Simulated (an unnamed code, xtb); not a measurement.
One start relaxed at several levels (xtb for GFN2-xTB, else the unnamed code in def2-TZVP; correlated levels with the program's default frozen cores; the unnamed code runs restricted): [SeF3]+ (intended: SMILES F[Se+](F)F), every atom displaced at random, sigma 0.10 A.

```xyz
4

Se    -0.0280     0.2396     0.4990
F      0.8091    -0.9897     0.4952
F     -1.3457    -0.2882    -0.1055
F      0.5647     1.0383    -0.8887
```
Charge +1, spin multiplicity 1.

MP2 started from a stationary point reached with PBE0-D3(BJ)/def2-TZVP. Bonds are judged by distance (1.2 times the sum of covalent radii, 1.32 for bridging hydrogen, 1.5 where pieces are held stiffly; atoms across a flat four-ring of two O, N, S or halogen bridges, and doubly bridged s-block atoms, are not joined).

| level | first stationary point | lowering from it (kcal/mol) | final structure | point group | F–Se bonds (Å) | lowest mode (cm⁻¹) | rough cost (core-s, shared machine) |
|---|---|---|---|---|---|---|---|
| GFN2-xTB | minimum | 0.0 | same bonds | C3v | 1.665 | 241 | - |
| PBE0-D3(BJ) | minimum | 0.0 | same bonds | C3v | 1.651 | 290 | 70 |
| MP2 | minimum | 0.0 | same bonds | C3v | ___ | ___ | 200 (from a pre-relaxed start) |

Q: Estimate the withheld MP2 entries.

A: 
- MP2, F–Se bonds (Å): 1.648
- MP2, lowest mode (cm⁻¹): 297
